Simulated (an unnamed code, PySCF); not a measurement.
System: C$_{3}$H$_{10}$NSi, charge -1, multiplicity 1. It need not be the lowest isomer of its formula. Whether it binds its extra electron was not tested at this geometry. 
Coordinates optimised at B3LYP-D3(BJ)/def2-TZVP (unnamed code):
```xyz
15

Si     0.0146    -0.1020     0.1780
C      1.6815     0.2930    -0.7127
C     -0.9610    -0.9901    -1.2319
C     -0.8383     1.6001     0.3121
N      0.0638    -0.8076     1.6715
H      1.5442     0.8197    -1.6657
H      2.2327    -0.6312    -0.9198
H      2.3141     0.9121    -0.0687
H     -0.9903    -0.4110    -2.1636
H     -1.9915    -1.1786    -0.9147
H     -0.5066    -1.9613    -1.4580
H     -1.8540     1.4833     0.7011
H     -0.8977     2.1134    -0.6540
H     -0.2909     2.2423     1.0082
H      0.4958    -1.7245     1.7387
```
Charge -1, spin multiplicity 1.

Total electronic energies in hartree. Valence correlation only, unless marked. Spin-orbit coupling is left out. No relativistic terms. 

```csv
level,program,energy (Eh)
HF/6-31G,unnamed code,-462.66305
PBE0/6-31G*,unnamed code,-464.24756
PBE0-D4/def2-TZVPD,unnamed code + dftd4,-464.38443
BHLYP-D4/def2-TZVPD,unnamed code + dftd4,-464.61054
BHLYP/def2-TZVPD,unnamed code,-464.59478
TPSSh-D3(BJ)/def2-TZVPD,PySCF + dftd3,-464.75789
HSE06/def2-TZVPD,unnamed code,-464.35564
B2PLYP/def2-TZVPD,unnamed code,-464.42438
```

Totals of different functionals don't rank their quality; only differences between species are comparable.
